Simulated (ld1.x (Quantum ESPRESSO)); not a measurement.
# Pseudopotential generation for Sb (Z = 51): ultrasoft, PBEsol, fully relativistic.

| Item | Value |
| --- | --- |
| Element | Sb (Z = 51) |
| Generator | ld1.x (Quantum ESPRESSO) 7.5 |
| Type | ultrasoft |
| Functional | PBEsol |
| Relativity | fully relativistic |
| Frozen core | [Ar] 3d10 |
| Valence charge | 23 |
| Reference configuration | 4s2 4p6 4d10 5s2 5p3 |
| Partial waves | 4s (bound): rcut 1.00, rcutus 1.15 bohr; 5s (bound): rcut 1.00, rcutus 1.15 bohr; 4p (bound): rcut 1.25, rcutus 1.75 bohr; 5p (bound): rcut 1.25, rcutus 1.75 bohr; 4d (bound): rcut 0.85, rcutus 1.20 bohr; 4d channel at -0.5 Ry: rcut 0.85, rcutus 1.20 bohr |
| Local potential | all-electron potential smoothed inside 1.55 bohr (lloc = -1) |
| Core correction | none |
| Augmentation charge | PSQ, radius 0.95 bohr |

Open shells are filled in proportion to 2j + 1 (rel_dist='average').

All-electron outer shells of the reference configuration (PBEsol, scalar-relativistic, ld1.x):

| shell | level (eV) | outermost node (bohr) | outermost maximum (bohr) |
| --- | --- | --- | --- |
| 3p | -750.06 | 0.13 | 0.29 |
| 3d | -515.82 | – | 0.24 |
| 4s | -148.62 | 0.39 | 0.73 |
| 4p | -101.63 | 0.39 | 0.76 |
| 4d | -33.45 | 0.38 | 0.84 |
| 5s | -12.88 | 0.95 | 1.90 |
| 5p | -4.84 | 1.04 | 2.35 |

Question: Does this generation succeed?

Answer: No. ld1.x (Quantum ESPRESSO) 7.5 stopped with "chargeps: negative rho": the pseudo-density turned negative during the self-consistent test, most likely because a state had been found with a wrong node count and its wave set to zero before. Before that it printed "Warning: n=3, l=1 expected 1 nodes, found 0".

Cost: the calculation behind this lasted 0.7 s of wall time on one thread (processor not recorded).
